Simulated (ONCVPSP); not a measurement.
# Pseudopotential generation for curium: ONCV, PBE, fully relativistic.

| Quantity | Value |
| --- | --- |
| Element | curium (Cm) |
| Generator | ONCVPSP 4.0.1 |
| Type | optimised norm-conserving Vanderbilt (ONCV) |
| Functional | PBE |
| Relativity | fully relativistic |
| Frozen core | [Xe] 4f14 5d10 |
| Valence charge | 18 |
| Reference configuration | 5f7 6s2 6p6 6d1 7s1 (charge +1) |
| Partial waves | 6s+7s: rc 2.25 bohr, ncon 4, nbas 7, qcut 5.3 1/bohr, 2 projectors; 6p: rc 1.95 bohr, ncon 3, nbas 7, qcut 4.4 1/bohr, 1 projector; 6d: rc 3.15 bohr, ncon 4, nbas 8, qcut 4.3 1/bohr, 2 projectors, debl 2.9 Ha; 5f: rc 1.00 bohr, ncon 4, nbas 9, qcut 12 1/bohr, 2 projectors, debl 2.2 Ha |
| Local potential | polynomial inside 0.85 bohr (lpopt 5, dvloc0 4 Ha) |
| Core correction | polynomial model core, fcfact 0.7 |

Open shells are filled in proportion to 2j + 1.

All-electron outer shells of the reference configuration (PBE, scalar-relativistic, ld1.x):

```tsv
shell	level (eV)	outermost node (bohr)	outermost maximum (bohr)
5d	-127.46	0.40	0.73
6s	-62.49	0.72	1.23
6p	-32.38	0.82	1.49
5f	-13.21	0.40	0.91
7s	-9.89	1.60	3.11
6d	-7.83	0.98	2.19
```

Task: Does the generator finish with these settings?

Result: Yes, a potential is produced and its reference levels are reproduced.

Task: Estimate the cutoffs (Ha) at which the residual kinetic energy of the hardest occupied pseudo-wave falls to 1 and 0.1 mHa per electron.

Result: 72 Ha and 291 Ha.

Task: Does the potential have ghost states?

Result: Ghosts flagged at negative energy: s at -502.7 eV, p3/2 at -301.5 eV, d5/2 at -25.0 eV, p1/2 at -246.2 eV, d3/2 at -6.0 eV; GHOST(+) flagged for s at 85.1 eV. A true bound ghost makes a file unfit for plane-wave use.

Task: Which valence shell sets the plane-wave cutoff?

Result: 5f: 72 Ha for 1 mHa per electron, against 10 Ha for 6s.

Its largest configuration-test error is -22 meV (5f8 6s2 6p6 6d0 7s1). 1 of 4 tests not solved or not reliable.

Timing: the ONCVPSP run behind this took 13 s (wall time) on one thread (processor not recorded).
